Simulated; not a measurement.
A set of 12 reactions (hydrogenolysis), with CCSD(T)/CBS values in kJ/mol:

```csv
reaction,ΔE
`F[SiH2][InH2]` + H₂ → `[SiH3][InH2]` + H–F,93.1
`CB(C)[SiH2]Cl` + H₂ → `CBC` + `[SiH3]Cl`,-31.7
`[SH][Ge][Cl]` + H₂ → `[SH][GeH]` + HCl,108.2
`CC(O)CO` + H₂ → `CCCO` + H₂O,-84.1
`OC1(F)BC1` + H₂ → `OC1BC1` + H–F,-84.1
`F/C=N\CF` + H₂ → `C/N=C\F` + H–F,-102.9
`C[SiH2][Al]1[CH2][SiH2]1` + H₂ → `[CH2]1[AlH][SiH2]1` + `C[SiH3]`,-6.0
`CCOB(F)Cl` + H₂ → `CCOBF` + HCl,60.0
`[OH][Al]([F])[Cl]` + H₂ → `[OH][AlH][Cl]` + H–F,156.4
`C[CH2][InH][NH2]` + H₂ → `[NH2][InH2]` + `CC`,-43.9
`NC1=C(CCl)[SiH2]1` + H₂ → `ClCC1=C[SiH2]1` + NH₃,-43.8
`CCNN` + H₂ → `CNN` + CH₄,-60.8
```

Computed with an electronic-structure code on PBE0-D4/def2-TZVP structures; ΔE is electronic, products minus reactants. CCSD(T)/CBS adds triple-zeta CCSD(T) − MP2 to the extrapolated MP2 energy (def2 sets, frozen cores). Small cases extrapolate CCSD(T) itself. Double bonds are as drawn, so ΔE can hold a change between cis and trans. Functionals use def2-TZVPP. B3LYP here is the variant with VWN-RPA as its local correlation; programs differ in this. Elements past krypton have def2 core potentials. For Ge, In outer-core shells are correlated without core-valence functions, which leaves a few kJ/mol of doubt a bond. Scalar relativity is left out up to krypton. One conformer a species, not always the lowest.

Problem. Give the mean, mean absolute and largest difference (level minus CCSD(T)/CBS, kJ/mol) for: r2SCAN-D4, PBE0-D4, ωB97X-V, B2PLYP, PBE0, B3LYP, HF/def2-TZVPP, MP2/def2-TZVPP, CCSD/def2-TZVPP, CCSD(T)/def2-TZVPP, HF/def2-QZVPP, MP2/def2-QZVPP, SCS-MP2/def2-QZVPP, MP2/CBS(def2). (An estimate is asked.)

Solution. Computed: 
```
             level   mean  mean absolute  largest
         r2SCAN-D4    8.0            9.7     19.8
           PBE0-D4    2.1            7.3     16.3
           ωB97X-V    2.0            6.7     16.2
            B2PLYP   -1.1            5.7    -12.8
              PBE0   -1.6            6.9    -17.0
             B3LYP   -3.0            8.8    -20.8
     HF/def2-TZVPP  -15.3           17.7    -41.6
    MP2/def2-TZVPP    1.9            3.1      6.6
   CCSD/def2-TZVPP   -5.3            5.8    -12.9
CCSD(T)/def2-TZVPP   -1.2            3.0     -7.4
     HF/def2-QZVPP  -15.3           17.9    -41.2
    MP2/def2-QZVPP    2.5            4.3      9.1
SCS-MP2/def2-QZVPP   -0.9            2.8     -8.2
     MP2/CBS(def2)    3.0            5.2     12.3
```

The largest T1 diagnostic in the set is 0.016, for `[NH2][InH2]` (customary mark 0.02).

CCSD(T)/CBS is a level of theory with its own doubt, and the functionals carry their triple-zeta basis error, so these figures describe this set and don't rank the functionals.

Wall times of runs on species here (2 to 14 atoms): PBE0-D4/def2-TZVPP single point (33 runs), 0.05 to 7 s each on 2 to 4 threads; r2SCAN-D4/def2-TZVPP single point (33 runs), 0.2 to 8.5 s each on 2 to 4 threads; CCSD(T)/def2-QZVPP single point (11 runs), 0.15 s to 4.8 min each on 2 threads, plus one NVIDIA H100 GPU for one of the runs; PBE0-D4/def2-TZVP relaxation (33 runs), 0.15 to 59 s each on 2 to 4 threads; CCSD(T)/def2-TZVPP single point (33 runs), 0.1 s to 15 min each on 2 to 4 threads, plus one NVIDIA H100 GPU for one of the runs; PBE0-D4/def2-TZVP vibrational analysis (30 runs), 0.15 s to 2.6 min each on 2 to 4 threads. They ran on various AMD EPYC, Arm Neoverse and Intel Xeon processors (where recorded). Some hosts and some GPUs were shared with other jobs. The program was a development build.
